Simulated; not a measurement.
Spin states of [SnCl2]+, started from a rough parent molecule geometry. Each multiplicity (2, 4) was relaxed separately from this start (or a copy with other small noise):

```xyz
3

Sn     0.0062    -0.0327     1.0119
Cl     1.1297     1.4014    -0.5221
Cl    -1.1359    -1.3687    -0.4898
```

Charge 1. Energies are electronic, without zero-point terms. Only these multiplicities were tried. The multiplicity alone is fixed; the spatial state is the one that the search reached.

**Question.** What spin state does PBE0/def2-TZVP with def2 ECPs (unrestricted) prefer here?

**Answer.** Doublet < quartet. The doublet lies lowest; the quartet follows 91.4 kcal/mol above it.

```json
[
 {"state": "doublet", "ΔE (kcal/mol)": "0.0", "<S²>": "0.76", "point group": "C2v", "bonding": "same bonds, bent, 120°", "Hessian": "minimum"},
 {"state": "quartet", "ΔE (kcal/mol)": "91.4", "<S²>": "3.76", "point group": "C2v", "bonding": "same bonds, bent, 70°, with the ligands Cl···Cl only 2.77 Å apart", "Hessian": "minimum"}
]
```

- doublet: distances Sn1–Cl2 2.272 Å, Sn1–Cl3 2.272 Å; angles at Sn1 120°.
- quartet: distances Sn1–Cl2 2.407 Å, Sn1–Cl3 2.407 Å; angles at Sn1 70°.

Spin–orbit coupling is left out, which matters for heavy atoms.
